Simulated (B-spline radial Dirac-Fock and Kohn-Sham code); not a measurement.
Level of theory: independent-particle radiative and Coulomb Auger rates from relativistic LDA hole-state orbitals, with Dirac-Fock energies; a radial B-spline solver. Free neutral atoms.

Question: Order these holes by natural width, smallest first.
A. Pa M4 (3d3/2)
B. Nb L3 (2p3/2)
C. Sn M5 (3d5/2)
D. Ts L2 (2p1/2)
E. Os L2 (2p1/2)

Answer: C (0.500 eV), B (1.62 eV), A (3.63 eV), E (5.14 eV), D (21.3 eV).

Values without a named source are computed, but for edge energies of neutral atoms, which are taken from tables.
